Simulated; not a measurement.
A geometry optimisation was started from the structure below. TiF3 (intended: SMILES [F][Ti]([F])[F]), all coordinates scaled by 0.88.

```xyz
4

Ti    -0.0019     0.0020     0.0022
F     -1.2626    -0.7917     0.0512
F     -0.0062     1.3750    -0.5710
F      1.2708    -0.5853     0.5176
```
Charge 0, spin multiplicity 2.

Level of theory: PBE0/def2-TZVP, unrestricted.

After 5 energy evaluations the energy has fallen by 137.0 kcal/mol and the intended bonds are there. The end point (D3h): minimum.

Final geometry:
```xyz
4

Ti    -0.0002     0.0004     0.0010
F     -1.4980    -0.9397     0.0618
F     -0.0081     1.6343    -0.6780
F      1.5065    -0.6950     0.6152
```

At the end point <S²> = 0.75. The multiplicity was held at 2; other spin states were not compared, and one may lie lower. Bonds are judged by distance (1.2 times the sum of covalent radii, 1.32 for bridging hydrogen, 1.5 where pieces are held stiffly; atoms across a flat four-ring of two O, N, S or halogen bridges, and doubly bridged s-block atoms, are not joined).
